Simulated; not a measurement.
Cn, configuration [Rn] 5f14 6d10 7s2 (a chosen configuration; the ground configuration is not known). Calculated with a radial shooting solver on a logarithmic mesh with Libxc functionals: Dirac Kohn-Sham, exchange-only PBE, spin-unpolarised, spherical densities, finite nucleus; Fermi nuclear charge, rms radius 6.07 fm (estimated from 0.836 A^(1/3) + 0.57 fm).

Normalised radial functions P(r) = r R(r) (large component), r in bohr:

```
   r/bohr * 6p1/2 (the largest magnitude, 1.22, reaches the edge; | marks zero)
 0.001141                             |*
 0.001328                             |*
 0.001558                             |*
 0.001814                             | *
 0.002129                             | *
 0.002478                             | *
 0.002908                             | *
 0.003386                             |  *
 0.003973                             |  *
 0.004625                             |  *
 0.005428                             |   *
 0.006319                             |   *
 0.007415                             |   *
 0.008633                             |    *
  0.01013                             |    *
  0.01179                             |     *
  0.01373                             |     *
  0.01611                             |     *
  0.01876                             |     *
  0.02201                             |    *
  0.02562                             |   *
  0.03007                             | *
  0.03501                             *
  0.04108                           * |
  0.04782                        *    |
  0.05612                      *      |
  0.06534                     *       |
  0.07667                      *      |
  0.08926                        *    |
   0.1047                            *|
   0.1219                             |   *
   0.1431                             |       *
   0.1666                             |          *
   0.1955                             |         *
   0.2276                             |    *
   0.2671                          *  |
   0.3109                  *          |
    0.362              *              |
   0.4248               *             |
   0.4945                       *     |
   0.5803                             |     *
   0.6756                             |                *
   0.7928                             |                        *
   0.9229                             |                          *
    1.083                             |                       *
    1.261                             |                  *
     1.48                             |            *
    1.723                             |      *
    2.021                             |   *
    2.353                             | *
    2.762                             |*
    3.215                             *
    3.773                             *
    4.392                             *
    5.154                             *
        6                             *
    7.041                             *
    8.197                             *
```

6p1/2: eigenvalue -95.240 eV, 4 radial nodes at r = 0.0356, 0.109, 0.251, 0.540 bohr, <r> = 0.994 bohr, 90 % of the charge inside 1.41 bohr.

Timing: the run behind this took 0.22 s (wall time) on one thread (processor not recorded).
